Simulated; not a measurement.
The bohrium ion Bh3+, 104 electrons, occupied as [Rn] 5f14 6d3 6f1 (not the ground configuration). Calculated with a radial shooting solver on a logarithmic mesh with Libxc functionals: scalar-relativistic Kohn-Sham, PBEsol, spin-polarised, spherical densities, finite nucleus; open shells are filled with parallel spins first (spin-orbit coupling, left out, can overturn this in heavy ions); Fermi nuclear charge, rms radius 5.97 fm (estimated from 0.836 A^(1/3) + 0.57 fm).

Unscreened Slater integrals over Kohn-Sham orbitals (hartree). They are taken over the spin-up orbitals. Empty in this configuration: 7s.

integral       value
F0(6f,6f)    0.23780
F2(6f,6f)    0.12743
F4(6f,6f)   0.084190
F6(6f,6f)   0.061966
F0(6f,6d)    0.29294
F2(6f,6d)    0.10467
F4(6f,6d)   0.057251
G1(6f,6d)   0.085538
G3(6f,6d)   0.053173
G5(6f,6d)   0.037892
F0(6f,5f)    0.30767
F2(6f,5f)   0.037654
F4(6f,5f)   0.012913
F6(6f,5f)  0.0074106
G0(6f,5f)  0.0075647
G2(6f,5f)  0.0085423
G4(6f,5f)  0.0067410
G6(6f,5f)  0.0053264
F0(6f,6p)    0.30127
F2(6f,6p)   0.069280
G2(6f,6p)   0.019390
G4(6f,6p)   0.013967
F0(6f,7s)    0.28096
G3(6f,7s)   0.088934
F0(6d,6d)    0.49019
F2(6d,6d)    0.26548
F4(6d,6d)    0.17899
F0(6d,5f)    0.60590
F2(6d,5f)    0.18606
F4(6d,5f)   0.094240
G1(6d,5f)   0.073457
G3(6d,5f)   0.062865
G5(6d,5f)   0.049762
F0(6d,6p)    0.55871
F2(6d,6p)    0.27653
G1(6d,6p)    0.30926
G3(6d,6p)    0.19547
F0(6d,7s)    0.41536
G2(6d,7s)    0.14968
F0(5f,5f)     1.0913
F2(5f,5f)    0.55124
F4(5f,5f)    0.36485
F6(5f,5f)    0.26998
F0(5f,6p)    0.79635
F2(5f,6p)    0.32882
G2(5f,6p)    0.17572
G4(5f,6p)    0.13630
F0(5f,7s)    0.47393
G3(5f,7s)   0.025851
F0(6p,6p)    0.68428
F2(6p,6p)    0.37617
F0(6p,7s)    0.44783
G1(6p,7s)   0.056879
F0(7s,7s)    0.37530

Derived for the open shells (J is the average intra-shell exchange parameter used in DFT+U). 6d: Racah B = F2/49 - 5 F4/441 = 0.003389 hartree, C = 35 F4/441 = 0.01421 hartree, C/B = 4.19, F4/F2 = 0.674, J = (F2 + F4)/14 = 0.03175 hartree. 6f: F4/F2 = 0.661, F6/F2 = 0.486, J = (286 F2 + 195 F4 + 250 F6)/6435 = 0.01062 hartree.

Timing: the calculation behind this took 0.51 s of wall time on one thread (processor not recorded).
